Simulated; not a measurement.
A structure relaxed at PBE-D4/def2-SVP, charge 0, singlet:

Cartesian coordinates in Å:
```
C -1.237 0.789 2.700
C -0.914 1.492 4.013
C -0.101 2.711 3.553
C 0.761 2.129 2.440
C 0.003 -0.499 -3.319
C -0.629 -1.819 -3.776
C 0.204 -2.922 -3.062
C 1.262 -2.151 -2.265
Cl -2.043 0.468 -0.681
Cl 2.629 -0.167 0.547
Cl -0.247 -2.045 0.829
Cl 0.843 2.302 -1.102
O -0.089 1.097 1.835
O 0.664 -0.838 -2.067
Zr 0.314 0.147 -0.111
H -1.309 -0.314 2.760
H -2.141 1.186 2.192
H -1.831 1.764 4.571
H -0.299 0.837 4.664
H -0.772 3.497 3.149
H 0.510 3.161 4.359
H 1.032 2.837 1.634
H 1.679 1.626 2.810
H 0.785 -0.126 -4.015
H -0.716 0.310 -3.098
H -1.686 -1.862 -3.452
H -0.606 -1.910 -4.879
H -0.435 -3.501 -2.369
H 0.675 -3.632 -3.768
H 1.485 -2.564 -1.265
H 2.208 -2.001 -2.828
```

(1) Give its formula, name or SMILES.

(2) Summarise the bond lengths by kind (pairs closer than 1.2 times the sum of covalent radii, bridged metal pairs left out).

Answers

(1) trans-Zr(THF)2Cl4 (C8H16Cl4O2Zr).

(2) 6 × C–C 1.52 to 1.56 Å; 4 × Cl–Zr 2.43 to 2.45 Å; 4 × C–O 1.46 to 1.47 Å; 2 × O–Zr 2.20 to 2.22 Å; 16 × C–H 1.10 to 1.11 Å. The metal has 6 neighbours: Cl 2.45 Å, Cl 2.43 Å, Cl 2.45 Å, Cl 2.43 Å, O 2.20 Å, O 2.22 Å.

In the def2 sets Zr takes a core potential; there is no spin–orbit coupling. Another isomer (singlet) lies 0.11 eV lower at PBE0-D4/def2-TZVP; other spin states weren't run for this one.

Run time: the PBE-D4/def2-SVP relaxation behind this (31 atoms in its input) took 1.8 min of wall time on one NVIDIA H100 GPU, with 2 threads of AMD EPYC 7R13. The command was `dft run in.yaml --threads 2 --pin off --events-out ev --progress --plain --max-ram 22528MiB --backend cuda --devices 0, --max-vram 18GiB`. The host and GPU were shared, and the program was a development build.
